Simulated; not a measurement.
BH$_{4}$PSSe. Total charge 0; spin multiplicity 1. The bonds changed during the relaxation, so this is another structure than the one it started from.

```json
{"atom": "B1", "x (Å)": "0.3564", "y (Å)": "-0.0647", "z (Å)": "1.1156"}
{"atom": "P2", "x (Å)": "0.7003", "y (Å)": "-0.1928", "z (Å)": "-0.7719"}
{"atom": "S3", "x (Å)": "-0.6140", "y (Å)": "-1.7336", "z (Å)": "-1.2789"}
{"atom": "Se4", "x (Å)": "-0.8341", "y (Å)": "1.3953", "z (Å)": "0.0745"}
{"atom": "H5", "x (Å)": "1.2020", "y (Å)": "0.4952", "z (Å)": "1.7464"}
{"atom": "H6", "x (Å)": "-0.3922", "y (Å)": "-0.8437", "z (Å)": "1.6261"}
{"atom": "H7", "x (Å)": "-0.5579", "y (Å)": "-1.5548", "z (Å)": "-2.6114"}
{"atom": "H8", "x (Å)": "0.1396", "y (Å)": "2.4991", "z (Å)": "0.0996"}
```

Problem. List the harmonic frequencies (cm⁻¹, unscaled) at PBE0-D4/def2-TZVP. (Best estimate.)

Solution. The program gave: 121, 195, 317, 351, 371, 449, 506, 641, 674, 702, 791, 864, 897, 1127, 2424, 2569, 2671, 2686.

Problem. Is this a minimum?

Solution. Yes, all 18 modes are real.

Problem. Give the ideal-gas thermochemistry at 298.15 K and 1 bar (rigid rotor, harmonic oscillator; point group C1, symmetry number 1).

Solution. Zero-point energy 109.8 kJ/mol; H(298) − E = 128.7 kJ/mol; entropy 337.4 J/(mol·K), of which translation 171.9, rotation 115.9, vibration 49.6; G(298) − E = 28.1 kJ/mol.

Wall times of runs on this molecule (8 atoms): PBE0-D4/def2-TZVP relaxation, 23 s; PBE0-D4/def2-TZVP vibrational analysis, 1.7 min. They ran on 4 threads of Arm Neoverse V2. The hosts were shared, so the times are rough. The program was a development build.
